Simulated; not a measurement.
Reactions of `N[SiH2][SbH2]`.

Program: an electronic-structure code. Geometries: PBE0-D4/def2-TZVP. ΔE: electronic, gas phase. CCSD(T)/CBS is the MP2 limit (def2-TZVPP, def2-QZVPP) plus CCSD(T) − MP2 in def2-TZVPP, frozen cores. This one scheme is used for every species, atoms too. DFT in def2-TZVPP. Open shells (•) are unrestricted, without spin–orbit coupling. Spin–orbit coupling would lower the free atoms: a little for Si. def2 core potentials past Kr. Bonds to Ga, Sb are less sure, by a few kJ/mol each and by 10 to 20 or more in all where they break to atoms, as the def2 sets lack core-valence functions. Scalar relativity is left out up to krypton. Each species was taken in one conformer, which may not be the lowest.

```
                                                          reaction  CCSD/CBS(def2) (kcal/mol)  HF/CBS(def2) (kcal/mol)  ωB97X-V (kcal/mol)  MP2/CBS(def2) (kcal/mol)
`N[SiH2][SbH2]` + `N=C[SiH2]O` → `N=C[SiH2][SiH2]N` + `[OH][SbH2]`                       32.3                     34.1                29.9                      34.1
                     `N[SiH2][SbH2]` + H–F → `F[SiH2][SbH2]` + NH₃                      -19.7                    -23.3               -20.4                     -18.5
                `N[SiH2][SbH2]` + `CCF` → `CC(F)[SiH2]N` + stibine                       12.7                     12.0                10.9                      14.1
            `N[SiH2][SbH2]` + `NC=O` → `O=C[NH][SbH2]` + `N[SiH3]`                        8.2                      7.0                 7.6                       8.2
                       `N[SiH2][SbH2]` + H₂ → `[SiH3][SbH2]` + NH₃                        3.8                      1.3                 3.9                       6.4
                 `N[SiH2][SbH2]` + `C=N` → `C=N[SiH2][SbH2]` + NH₃                        0.8                      2.3                 0.8                      -0.7
                `N[SiH2][SbH2]` + `BNC` → `BN(C)[SiH2]N` + stibine                       -4.2                     -6.3                -5.2                      -3.7
    `N[SiH2][SbH2]` + `[OH][GaH2]` → `[GaH2][O][SbH2]` + `N[SiH3]`                        7.0                      2.7                 6.2                       7.6
         `N[SiH2][SbH2]` + silanol → `[SiH3][O][SbH2]` + `N[SiH3]`                        5.8                      0.8                 4.8                       6.9
                           `N[SiH2][SbH2]` → 6 H• + N• + Sb• + Si•                      603.0                    416.5               617.1                     603.1
```

(1) Give the CCSD(T)/CBS values in the same order. (Best estimate.)

Largest T1 diagnostic: 0.017, for `O=C[NH][SbH2]`.

Answers

(1) The calculation gave: 31.5, -19.2, 12.7, 7.8, 4.4, 0.1, -4.2, 7.0, 6.1, 611.3 kcal/mol.

Wall-clock times of runs on species here (2 to 14 atoms): PBE0-D4/def2-TZVPP single point (23 runs), 0.05 to 3.9 s each on 2 to 4 threads; wB97X-V/def2-TZVPP single point (23 runs), 0.15 to 11 s each on 2 to 4 threads; CCSD(T)/def2-QZVPP single point (8 runs), 0.15 to 49 s each on 2 to 4 threads, plus one NVIDIA H100 GPU for 2 of the runs; CCSD(T)/def2-TZVPP single point (23 runs), 0.1 s to 4.6 min each on 2 to 4 threads; MP2/def2-QZVPP single point (14 runs), 4.3 to 34 s each on 2 to 4 threads; PBE0-D4/def2-TZVP vibrational analysis (19 runs), 0.15 s to 2.5 min each on 2 to 4 threads. They ran on various AMD EPYC, Arm Neoverse and Intel Xeon processors (where recorded). Some hosts and some GPUs were shared with other jobs. The program was a development build.
